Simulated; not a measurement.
Species: Ru2+. Configuration: [Kr] 4d6 (the NIST ground configuration). All-electron calculation, Dirac Kohn-Sham, HCTH/407, spin-unpolarised, spherical densities, finite nucleus; open shells fill j = l - 1/2 first; Fermi nuclear charge, rms radius 4.4809 fm. Program: a radial shooting solver on a logarithmic mesh with Libxc functionals.

Radial electron density D(r) = 4 pi r^2 rho(r):

| r (bohr) | D(r) (e/bohr) |
|---|---|
| 0.004352 | 11.88 |
| 0.005713 | 17.65 |
| 0.007439 | 25.01 |
| 0.009764 | 34.17 |
| 0.01271 | 43.60 |
| 0.01669 | 51.90 |
| 0.02173 | 56.16 |
| 0.02852 | 55.10 |
| 0.03714 | 50.51 |
| 0.04875 | 48.07 |
| 0.06348 | 53.59 |
| 0.08332 | 65.02 |
| 0.1085 | 69.54 |
| 0.1424 | 59.13 |
| 0.1854 | 46.32 |
| 0.2434 | 47.98 |
| 0.317 | 54.54 |
| 0.416 | 43.65 |
| 0.5417 | 22.93 |
| 0.711 | 13.55 |
| 0.9259 | 14.28 |
| 1.215 | 11.88 |
| 1.582 | 6.400 |
| 2.077 | 2.344 |
| 2.705 | 0.6684 |
| 3.55 | 0.1314 |
| 4.623 | 0.01401 |

D(r) has 4 maxima, at r = 0.0235, 0.103, 0.317, 0.948 bohr, and minima at 0.0472, 0.206, 0.746 bohr, inside which lie 2.06, 11.13, 29.10 electrons.

Time and hardware: the run behind this took 0.26 s (wall time) on one thread of Intel Xeon Platinum 8259CL. The host was shared with other jobs.
